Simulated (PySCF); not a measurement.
Isomers of C3H7B, mass 54.064 u with the commonest isotopes. Level of theory: PBE0-D3(BJ)/def2-SVP geometry optimisation, gas phase in PySCF 2.14.0. One conformer each, none proved a minimum here; rigid rotors.

Problem. Order these by rotational constant C, largest first.
A. `BC(=C)C`
B. `B/C=C\C`
C. `[BH2:1][CH2:2][CH:3]=[CH2:4]` with H–B1–C2–C3 -22° and 164°, B1–C2–C3–C4 -130°
D. `[BH2:1][CH:2]1[CH2:3][CH2:4]1` with H–B1–C2–C3 35° and -145°

Solution. D (6000 MHz), A (4649 MHz), B (4207 MHz), C (3976 MHz).

Problem. Order these by dipole moment, smallest first.
A. `[BH2:1][CH2:2][CH:3]=[CH2:4]` with H–B1–C2–C3 -22° and 164°, B1–C2–C3–C4 -130°
B. `BC(=C)C`
C. `[BH2:1][CH:2]1[CH2:3][CH2:4]1` with H–B1–C2–C3 35° and -145°
D. `B/C=C\C`

Solution. A (0.56 D), B (1.18 D), C (1.30 D), D (1.95 D).

Problem. Order these by radius of gyration √(Σ m r²/M), largest first.
A. `[BH2:1][CH:2]1[CH2:3][CH2:4]1` with H–B1–C2–C3 35° and -145°
B. `B/C=C\C`
C. `[BH2:1][CH2:2][CH:3]=[CH2:4]` with H–B1–C2–C3 -22° and 164°, B1–C2–C3–C4 -130°
D. `C(C)(=C)B`

Solution. C (1.570 Å), B (1.500 Å), D (1.428 Å), A (1.334 Å).

| SMILES | point group | Ia (u·Å²) | Ib (u·Å²) | Ic (u·Å²) | κ | μa (D) | μb (D) | μc (D) |
| --- | --- | --- | --- | --- | --- | --- | --- | --- |
| BCC=C | C1 | 18.81 | 120.72 | 127.11 | -0.98 | 0.03 | 0.34 | 0.44 |
| B/C=C\C | Cs | 30.15 | 93.11 | 120.13 | -0.81 | 1.85 | 0.62 | 0.00 |
| BC(=C)C | – | 51.00 | 60.84 | 108.71 | 0.39 | 0.79 | 0.87 | 0.00 |
| BC1CC1 | – | 31.37 | 76.78 | 84.23 | -0.88 | 1.26 | 0.01 | 0.32 |

Time and hardware: 4 timed runs behind this (PBE0-D3(BJ)/def2-SVP geometry optimisation; inputs of 11 atoms) took 8.1 to 32 s of wall time each, on one thread of AMD EPYC 7R43 or Intel Xeon 6975P-C (where recorded). Some hosts were shared, so the times are rough.
